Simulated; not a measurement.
Computed with an electronic-structure code on PBE0-D4/def2-TZVP structures; ΔE is electronic, products minus reactants. CBS: MP2 limit from def2 TZ/QZ plus the TZ coupled-cluster correction, frozen cores. This one scheme is used for every species. Functionals use def2-TZVPP. Each species was taken in one conformer, which may not be the lowest.

`C=[C]([AlH2])S` + `NC#C[SiH3]` → `[AlH2][NH]C#C[SiH3]` + `C=CS`  (ligand exchange at the Al–C bond)

(1) Is it downhill or uphill in electronic energy at CCSD(T)/CBS, and by how much? (Best estimate.)

(2) What do these levels give: BLYP-D4, r2SCANh-D4, PBE, PBE0, r2SCANh, r2SCAN0, CAM-B3LYP, RPA@PBE/def2-TZVPP, HF/def2-SVP, MP2/def2-SVP, MP2/def2-TZVPP, HF/CBS(def2)? (An estimate is asked.)

Largest T1 diagnostic among the species: 0.014.

Results:

(1) The calculation gave: Downhill: ΔE = -91.6 kJ/mol.

(2) The calculation gave: BLYP-D4 -92.1, r2SCANh-D4 -91.3, PBE -86.5, PBE0 -87.5, r2SCANh -91.5, r2SCAN0 -91.5, CAM-B3LYP -96.1, RPA@PBE/def2-TZVPP -91.0, HF/def2-SVP -98.4, MP2/def2-SVP -97.5, MP2/def2-TZVPP -93.6, HF/CBS(def2) -99.8 kJ/mol.

In def2-TZVPP, CCSD(T) changes the Hartree–Fock value by +6.2 kJ/mol (the triples alone add +1.8 kJ/mol) and MP2 changes it by +5.6 kJ/mol. Leaving LDA and LC-ωPBE aside and taking each functional with its dispersion term where it has one, the values, not all of them listed here, spread over 9.8 kJ/mol, from B2PLYP to PBE-D4.

Wall times of runs on species here (7 to 11 atoms): BLYP-D4/def2-TZVPP single point (4 runs), 0.55 to 2.4 s each; LC-wPBE/def2-TZVPP single point (4 runs), 0.7 to 2.8 s each; r2SCANh-D4/def2-TZVPP single point (4 runs), 1.2 to 5.5 s each; PBE0-D4/def2-TZVP vibrational analysis (4 runs), 20 s to 2.5 min each. They ran on 2 to 4 threads of various Arm Neoverse and Intel Xeon processors. The hosts were shared, and the program was a development build.
